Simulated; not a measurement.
Program: an electronic-structure code.

Input:

```yaml
crystal:
  lattice:
    - [5.924042, 0.0, 0.0]
    - [0.0, 5.924042, 0.0]
    - [0.0, 0.0, 5.924042]
  atoms:
    - { symbol: Li, position: [0.49595548, 0.08954281, -0.02317432] }
    - { symbol: F, position: [0.21873466, 0.11536513, -0.11124593] }
    - { symbol: Li, position: [0.66857762, 0.41926778, 0.67360679] }
    - { symbol: F, position: [0.78931506, 0.6668584, 0.87937364] }
    - { symbol: Li, position: [0.91754294, -0.05241821, 0.76860126] }
    - { symbol: F, position: [0.67816623, 0.12310244, 0.7534899] }
    - { symbol: Cl, position: [0.6815492, 0.35914975, 0.22656831] }
    - { symbol: H, position: [0.77493439, 0.57547011, 0.02046445] }
    - { symbol: Cl, position: [0.98398248, 0.88458943, 0.35544855] }
    - { symbol: H, position: [0.8789958, 1.0860307, 0.33124539] }
    - { symbol: Cl, position: [0.29509748, 0.50312215, 0.65554964] }
    - { symbol: H, position: [0.23896475, 0.27245784, 0.76474019] }
basis:
  ecutwfc: 420.0
kpoints:
  mp_grid: { grid: [1, 1, 1] }
hamiltonian:
  xc: pbe
  dispersion: d3bj
scf:
  occupations: { method: fermi_dirac, width: 0.02 }
  lower_state_search: "off"
  max_iter: 85
md:
  timestep: 0.75
  n_steps: 25
  ensemble: nvt_langevin
  temperature: 250.0
  initial_velocities: maxwell_boltzmann
  seed: 411523
  friction: 0.05
  dt: 0.5
```

Launched with:

```bash
$ dft run input.yaml --threads 1 --pin off --max-ram 3072MiB --backend cpu --events-out ev --progress --plain --runs-dir out
```

What does the program answer?

The program refused the input.

```
Error: YAML parse error: error: line 38 column 3: unknown field `dt`, expected one of timestep, n_steps, ensemble, temperature, temperature_schedule, friction, pressure, stress_2d, fix_cell, beads, quantum_up_to, nose_hoover, initial_velocities, initial_site_velocities, seed, constraints, density_extrapolation, masses
  --> <input>:38:3
   |
36 |   seed: 411523
37 |   friction: 0.05
38 |   dt: 0.5
   |   ^ unknown field `dt`, expected one of timestep, n_steps, ensemble, temperature, temperature_schedule, friction, pressure, stress_2d, fix_cell, beads, quantum_up_to, nose_hoover, initial_velocities, initial_site_velocities, seed, constraints, density_extrapolation, masses
39 | checkpoint: { write: ck, compress: false, write_wavefunctions: fals…
```

The PBE-D3(BJ) dynamics run behind this (12 atoms in its input) lasted 0.02 s of wall time on one thread of Arm Neoverse V1. The host was shared, so the time is rough. The program was a development build.
